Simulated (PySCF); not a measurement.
Telling isomers of C$_{5}$H$_{5}$Cl$_{2}$F apart by NMR

PySCF calculation with PBE0/pcSseg-1 with gauge-including orbitals and geometry from GFN2-xTB; no relativistic terms, single conformer, gas phase, fast rotation and ring inversion assumed for equivalent nuclei.

Scale: TMS for 1H and 13C (reference shieldings calculated alike). Splittings of carbon signals by F and P are missing where no couplings were computed. Where no couplings were computed, multiplicities follow the n + 1 count of equivalent neighbours, and m marks all less simple cases (inequivalent or close neighbours, rings, F or P nearby). Shifts are as computed. Against solution values, carbons near 30 ppm lie about +3 ppm off and those near 130 ppm about +5 ppm; carbons on Cl a further +6 ppm. Of 1211 compounds with measured shifts, 218 miss one by over three times the rms of a fit or turn the order of signals round; such compounds aren't used in these exercises. Carbons bonded to Cl come out too deshielded.

(1) Tabulate the signals of `F/C=C/C(=C/Cl)CCl`, `C=C1[C@@H](F)[C@H](Cl)[C@@H]1Cl` and their relative energies.

(2) What is the quickest way to tell F/C=C/C(=C/Cl)CCl from C=C1[C@@H](F)[C@H](Cl)[C@@H]1Cl?

## Answers

(1) 
```tsv
SMILES	carbon types	δC	δH	E rel. (kcal/mol)
F/C=C/C(=C/Cl)CCl	1×C 3×CH 1×CH2	164.2, 141.6, 133.1, 116.5, 43.3	7.50 (m, 1H), 6.20 (s, 1H), 6.10 (m, 1H), 4.47 (s, 2H)	0.0
C=C1[C@@H](F)[C@H](Cl)[C@@H]1Cl	1×C 3×CH 1×CH2	153.6, 128.4, 101.1, 65.2, 62.0	6.15 (m, 1H), 6.10 (m, 1H), 5.51 (m, 1H), 4.89 (m, 1H), 4.52 (m, 1H)	5.0
```

Energies are electronic energies at PBE0/pcSseg-1 on these geometries, without zero-point or thermal terms, each for the one conformer computed, which needn't be the lowest.

(2) Both give the same number of carbon signals, with the same numbers of each carbon type, so the positions decide. The first has an alkene CH at 164.2 ppm, the second a terminal =CH2 carbon at 128.4 ppm. Their most deshielded carbons lie at 164.2 and 153.6 ppm. In the proton spectra the most deshielded non-exchanging signals are 7.50 (m, 1H) and 6.15 (m, 1H).

Timing: of two timed runs behind this (PBE0/pcSseg-1 NMR shielding; inputs of 13 atoms), the shorter took 38 s of wall time and the longer 65 s, on one thread (processor not recorded).
